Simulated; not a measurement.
The same path of CH₆Sn (8 atoms, charge 0, multiplicity 1) was run twice with different band settings. Lost on the way: Sn1–C2, Sn1–H6. Made: C2–H6.

Method: RKS B3LYP-D4/def2-SVP.

Relaxed end points:

```xyz
8
Properties=species:S:1:pos:R:3
Sn 0.449 0.019 0.030
C 1.063 -0.022 2.110
H 0.181 -0.134 2.758
H 1.744 -0.868 2.283
H 1.581 0.913 2.367
H 1.826 0.166 -0.993
H -0.597 1.358 -0.249
H -0.387 -1.433 -0.368
```

```xyz
8
Properties=species:S:1:pos:R:3
Sn 0.049 -0.029 -1.011
C 1.525 0.022 1.870
H 0.443 -0.177 1.812
H 2.014 -0.816 2.385
H 1.686 0.960 2.419
H 1.982 0.123 0.869
H -0.929 1.229 -0.193
H -0.912 -1.313 -0.213
```

Common settings: spring 5.0 eV/Å²; optimiser quadratic models (default); start path through a guess of the saddle point; force threshold 0.05 eV/Å; iteration limit 60; end points relaxed.

| run | movable images | climbing image |
| --- | --- | --- |
| 1 | 5 | yes |
| 2 | 6 | no |

(1) What does each run give, and how far can it be trusted?

Answers

(1) Run 1: converged after 17 iterations, highest image 2.269 eV above the first end. Neighbouring images differ by up to 1.2 eV, so the band resolves the path poorly. A vibrational analysis at the climbing image gives one clearly imaginary mode, 1066i cm⁻¹: a first-order saddle point.
Run 2: converged after 11 iterations, highest image 2.082 eV above the first end. Neighbouring images differ by up to 1.5 eV, so the band resolves the path poorly. No image climbed, so the highest image needn't sit at the top of the path.
The orbitals stay closed-shell, which can raise the energy where a bond breaks towards radicals; this wasn't checked here.

Wall times: B3LYP-D4/def2-SVP relaxation (2 runs, 8 atoms), 9.5 to 12 s each; B3LYP-D4/def2-SVP vibrational analysis, 51 s; B3LYP-D4/def2-SVP path search (2 runs, 8 atoms), 95 s to 2.1 min each. They ran on one thread of AMD EPYC 9R45 (Zen 5). Launch command: `dft run input.yaml --threads 1 --pin off --max-ram 2048MiB --backend cpu --events-out ev --progress --plain --runs-dir out`. This isn't a like-for-like benchmark. The hosts were shared, so the times are rough. The program was a development build.
